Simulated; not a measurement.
Born–Oppenheimer molecular dynamics of BF3H5NO (11 atoms, charge 0, multiplicity 1). It starts from a rough guess of a transition structure, not a stationary point.

All numbers below come from an electronic-structure code, UKS revPBE-D4/6-31G.

```yaml
ensemble: NVE (velocity Verlet)
time_step: 0.5 fs
steps_asked: 150
starting_velocities_drawn_for: 100 K
seed: 360453
```

Frames 5 fs apart, positions in Å, forces in eV/Å.

Velocities at 5 fs (Å/ps):

```
B 9.32 17.90 -3.48
F -2.43 -2.26 -2.46
F 0.36 -3.80 -2.83
F -1.49 0.86 6.31
H -40.62 -27.94 -27.73
N 1.20 -3.55 0.18
H 6.32 73.69 1.61
O -2.36 -6.52 4.27
H 3.79 -2.47 -11.94
H 0.29 7.74 -9.95
H 18.11 7.85 -3.98
```

```xyz
11
Properties=species:S:1:pos:R:3:forces:R:3 time_fs=5 energy_less_start_eV=-0.759 T=750
B -0.400 -1.176 0.053 2.55 1.89 -0.77
F 1.148 -0.966 0.569 -1.48 -0.46 -0.69
F -0.384 -2.272 -0.761 -0.13 -0.75 -1.08
F -1.144 -1.268 1.176 -1.40 0.30 1.51
H 0.129 1.056 -0.279 -1.31 -0.63 -0.82
N -0.700 0.313 -0.822 0.89 -0.47 0.70
H 1.425 0.443 0.649 0.31 0.07 0.01
O 1.189 1.446 0.508 -0.42 0.69 1.54
H -0.471 0.188 -1.842 -0.23 0.08 0.96
H -1.680 0.676 -0.727 0.80 -0.42 -0.02
H 0.902 1.805 1.421 0.43 -0.29 -1.33
11
Properties=species:S:1:pos:R:3:forces:R:3 time_fs=10 energy_less_start_eV=-0.808 T=793
B -0.329 -1.083 0.036 0.55 -2.30 1.18
F 1.126 -0.980 0.551 -1.27 -0.26 -0.88
F -0.383 -2.290 -0.780 -0.09 1.51 0.07
F -1.157 -1.260 1.212 0.23 0.89 -0.98
H -0.108 0.938 -0.446 3.40 3.47 2.13
N -0.693 0.286 -0.822 -2.11 -3.57 -0.96
H 1.585 0.510 0.695 -0.59 0.84 -0.20
O 1.171 1.436 0.532 0.87 -0.61 -1.02
H -0.472 0.175 -1.795 0.29 -0.44 -1.06
H -1.626 0.662 -0.765 -1.11 -0.31 0.32
H 1.009 1.865 1.365 -0.17 0.79 1.39
11
Properties=species:S:1:pos:R:3:forces:R:3 time_fs=15 energy_less_start_eV=-0.619 T=630
B -0.248 -1.034 0.039 -2.82 -3.70 0.85
F 1.089 -0.996 0.524 0.95 0.26 -0.10
F -0.384 -2.292 -0.798 0.21 2.01 0.54
F -1.168 -1.242 1.237 1.10 1.06 -1.71
H 0.021 1.156 -0.379 -1.04 -2.19 -0.39
N -0.697 0.233 -0.828 1.44 2.33 -0.11
H 1.669 0.555 0.724 -1.07 0.93 -0.29
O 1.159 1.438 0.552 0.78 0.78 1.40
H -0.444 0.090 -1.849 -0.45 0.08 1.12
H -1.698 0.544 -0.745 0.85 -0.74 0.01
H 1.109 1.991 1.407 0.04 -0.82 -1.32
11
Properties=species:S:1:pos:R:3:forces:R:3 time_fs=20 energy_less_start_eV=-1.034 T=982
B -0.226 -1.065 0.061 -3.88 -3.22 0.10
F 1.064 -1.010 0.495 2.63 0.30 0.63
F -0.382 -2.269 -0.810 0.02 1.34 0.49
F -1.166 -1.211 1.241 1.05 0.76 -1.60
H -0.034 0.988 -0.377 -0.93 -0.22 -0.50
N -0.677 0.208 -0.828 1.21 0.10 1.84
H 1.651 0.600 0.727 -0.44 0.48 0.07
O 1.151 1.457 0.580 0.35 -0.69 -1.04
H -0.474 0.002 -1.786 0.36 -0.03 -1.11
H -1.679 0.298 -0.708 -0.44 0.45 0.20
H 1.216 2.058 1.319 0.06 0.73 0.93
11
Properties=species:S:1:pos:R:3:forces:R:3 time_fs=25 energy_less_start_eV=-1.295 T=1204
B -0.280 -1.163 0.087 -0.12 0.17 -0.03
F 1.069 -1.020 0.473 1.46 -0.05 0.60
F -0.380 -2.230 -0.816 -0.58 -0.87 -0.32
F -1.152 -1.171 1.226 0.00 -0.01 -0.50
H -0.123 0.955 -0.357 -0.02 0.38 -0.28
N -0.654 0.171 -0.818 -0.82 -1.44 0.07
H 1.619 0.604 0.768 -0.57 0.76 0.04
O 1.144 1.484 0.600 0.59 0.56 0.73
H -0.460 -0.059 -1.819 0.08 0.60 0.85
H -1.673 0.137 -0.645 0.14 0.88 -0.33
H 1.317 2.173 1.314 -0.15 -0.97 -0.81
11
Properties=species:S:1:pos:R:3:forces:R:3 time_fs=30 energy_less_start_eV=-0.754 T=745
B -0.338 -1.257 0.112 3.10 3.75 -0.50
F 1.092 -1.031 0.458 0.19 -0.39 0.59
F -0.386 -2.203 -0.827 -0.89 -3.33 -1.52
F -1.138 -1.130 1.206 -1.34 -0.63 1.39
H -0.114 1.096 -0.320 -0.82 -2.78 -0.92
N -0.651 0.106 -0.804 0.15 2.80 2.50
H 1.524 0.603 0.846 -0.66 0.68 -0.38
O 1.137 1.521 0.620 0.23 -0.81 -0.14
H -0.411 -0.018 -1.776 0.15 -0.01 -0.62
H -1.667 0.170 -0.650 -0.11 0.49 -0.59
H 1.422 2.210 1.245 0.00 0.24 0.19
11
Properties=species:S:1:pos:R:3:forces:R:3 time_fs=35 energy_less_start_eV=-0.689 T=692
B -0.334 -1.277 0.124 2.66 2.76 -1.28
F 1.119 -1.047 0.451 -0.49 -0.38 0.40
F -0.402 -2.215 -0.855 -0.74 -2.65 -0.61
F -1.140 -1.097 1.201 -1.26 -0.88 1.69
H -0.210 0.810 -0.412 3.17 5.07 2.90
N -0.651 0.074 -0.764 -3.49 -3.03 -3.79
H 1.394 0.592 0.885 -0.11 1.41 -0.15
O 1.129 1.559 0.636 0.22 -0.70 0.23
H -0.348 0.027 -1.765 -0.12 -0.51 0.69
H -1.663 0.305 -0.779 0.27 -0.39 0.08
H 1.510 2.269 1.214 -0.11 -0.70 -0.16
11
Properties=species:S:1:pos:R:3:forces:R:3 time_fs=40 energy_less_start_eV=-0.762 T=751
B -0.276 -1.236 0.110 -0.74 0.45 -1.13
F 1.140 -1.067 0.449 -0.26 -0.01 0.35
F -0.427 -2.259 -0.890 -0.09 -0.69 1.02
F -1.156 -1.075 1.216 0.22 -1.07 0.42
H -0.027 0.965 -0.219 -1.87 -1.70 -1.44
N -0.675 0.042 -0.753 2.58 4.21 0.73
H 1.268 0.650 0.947 0.56 0.32 0.09
O 1.119 1.597 0.650 -0.02 -0.54 0.19
H -0.279 -0.030 -1.687 0.35 -0.18 -0.55
H -1.634 0.376 -0.889 -0.32 -0.48 0.62
H 1.616 2.261 1.190 -0.41 -0.32 -0.30
11
Properties=species:S:1:pos:R:3:forces:R:3 time_fs=45 energy_less_start_eV=-0.897 T=863
B -0.231 -1.187 0.074 -2.46 -2.05 0.54
F 1.157 -1.088 0.452 -0.29 0.13 0.02
F -0.454 -2.312 -0.913 0.32 1.23 1.71
F -1.170 -1.067 1.236 1.30 -0.86 -0.99
H -0.188 0.831 -0.282 0.64 1.84 0.49
N -0.662 0.072 -0.741 0.97 -0.07 -2.25
H 1.286 0.667 1.042 -0.09 1.80 -0.79
O 1.105 1.630 0.661 0.16 -2.31 0.75
H -0.182 -0.116 -1.655 -0.73 0.64 0.27
H -1.651 0.324 -0.874 0.11 -0.70 0.18
H 1.668 2.251 1.161 0.05 0.36 0.07
11
Properties=species:S:1:pos:R:3:forces:R:3 time_fs=50 energy_less_start_eV=-0.898 T=866
B -0.234 -1.178 0.048 -1.01 -1.83 1.40
F 1.171 -1.107 0.454 -0.85 0.04 -0.23
F -0.476 -2.350 -0.915 0.31 2.00 1.77
F -1.169 -1.069 1.245 1.35 -0.69 -1.60
H -0.249 1.064 -0.263 -0.38 -2.11 -1.04
N -0.633 0.106 -0.757 0.51 2.12 1.29
H 1.349 0.781 1.080 -0.17 -0.32 -0.33
O 1.090 1.649 0.677 0.98 0.54 0.93
H -0.194 -0.074 -1.645 0.14 0.58 -1.23
H -1.659 0.124 -0.816 0.09 0.05 -0.22
H 1.710 2.320 1.113 -0.98 -0.37 -0.74
11
Properties=species:S:1:pos:R:3:forces:R:3 time_fs=55 energy_less_start_eV=-0.924 T=890
B -0.260 -1.208 0.050 0.99 -0.76 0.62
F 1.174 -1.125 0.454 -1.18 -0.06 -0.19
F -0.495 -2.364 -0.895 0.12 1.92 1.63
F -1.151 -1.080 1.234 0.88 -0.58 -1.49
H -0.263 1.111 -0.312 -0.44 -1.89 -0.32
N -0.603 0.152 -0.775 -0.09 0.26 -1.03
H 1.387 0.745 1.075 -0.46 1.84 -0.87
O 1.082 1.675 0.698 -0.35 -2.58 0.23
H -0.237 0.105 -1.772 -0.31 0.06 1.23
H -1.628 -0.053 -0.803 0.29 1.25 -0.16
H 1.638 2.403 0.988 0.56 0.53 0.37
11
Properties=species:S:1:pos:R:3:forces:R:3 time_fs=60 energy_less_start_eV=-1.149 T=1078
B -0.266 -1.255 0.066 1.64 0.28 -0.49
F 1.162 -1.144 0.452 -0.94 -0.10 -0.16
F -0.513 -2.354 -0.854 -0.02 1.01 1.02
F -1.122 -1.099 1.205 0.14 -0.37 -0.68
H -0.275 1.016 -0.279 0.24 0.26 0.57
N -0.580 0.185 -0.811 -0.73 -1.20 1.00
H 1.439 0.805 0.983 0.34 0.54 0.02
O 1.067 1.689 0.719 -0.25 0.55 -0.22
H -0.303 0.300 -1.762 0.91 -0.37 -1.17
H -1.576 0.026 -0.823 -1.13 0.72 0.03
H 1.606 2.515 0.884 -0.21 -1.31 0.08
```

Of the whole run (75 fs, mean temperature of the second half 727 K): The conserved energy stayed within 1.1 meV per atom of its start (net change -0.23 meV per atom), so the integration is sound. The kinetic energy rose, since the run started high on the potential surface and went downhill. It ends in pieces (BF3H3N + H2O), so much of that is their flight and rotation, not heat. A run of 0.075 ps of so small a system gives no equilibrium averages. The orbitals were unrestricted but ended closed-shell. Limits of this set-up: no polarisation functions.

The run took 9.2 min on 1 thread of Arm Neoverse V2 (shared host), peak memory 0.14 GiB.
